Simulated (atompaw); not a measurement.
**Building the PAW (atompaw) potential for silver (PBEsol, scalar-relativistic).**

Input for atompaw 4.2.0.5:

```
Ag 47
GGA-PBESOL scalarrelativistic loggrid 1500 logderivrange -6 5 276
5 5 4 0 0 0
5 0 1
5 1 0
0 0 0
c
c
c
c
v
c
c
v
v
c
v
2
2.55 2.25 2.05 2.40
y
0.15
n
n
y
2.1
n
custom rrkj vanderbiltortho sinc
3 1 vpsmatchnc
2.55
2.55
1.80
2.55
2.55
1.25
PWSCFOUT
UPFDX 0.0125d0 UPFXMIN -7.d0 UPFZMESH 47.d0
END
```

Command:

```bash
atompaw < Ag.input > Ag.log
```

Resulting log (summary file):

```
[... start of the log left out ...]
   Valence                  :     -485.42701714557779

 PAW parameters:
       lmax =            2
         rc =    2.5701582501582094
        irc =         1103
   rc_shape =    2.2570500442494330
    rc_vloc =    2.0519516177981836
    rc_core =    2.4189741022901297
   Vloc: VPS match (norm-conservation) with l= 3;e=   1.0000E+00
   Projector type: RRKJ pseudization + Vanderbilt ortho.
   Sinc^2 compensation charge shape zeroed at   2.2571E+00

 Number of basis functions     6
 No.   n  nodes  l      Energy         Cp coeff         Occ
  1    5    4    0   -0.3249500E+00  0.6872899E+03  0.1000000E+01
  2  999    5    0    0.1500000E+00  0.1356821E+03  0.0000000E+00
  3    4    2    1   -0.4300672E+01  0.6777945E+00  0.6000000E+01
  4    5    3    1   -0.4913402E-01  0.9804211E+01  0.0000000E+00
  5    4    1    2   -0.5477897E+00 -0.2050023E+01  0.1000000E+02
  6  999    2    2    0.2100000E+01  0.7309407E+00  0.0000000E+00

 Eigenvalues of overlap operator (in the basis of projectors):
    1       -2.53174455E-02
    2        6.81079375E-01
    3        2.04860772E+00
    4        1.41996497E+02
    5        5.11983524E+02
    6        5.31351397E+03

The overlap operator has at least one negative eigenvalue!
It might be not positive definite...
Program is stopping.
This probably means that your projectors are too similar
or that your PAW basis is incomplete.
Advice: try to change your input parameters (f.i. : reference energies).
```

The run stopped because the overlap operator built from these waves and projectors is not positive definite.

The run took about 7.5 s on one core of a shared server CPU.
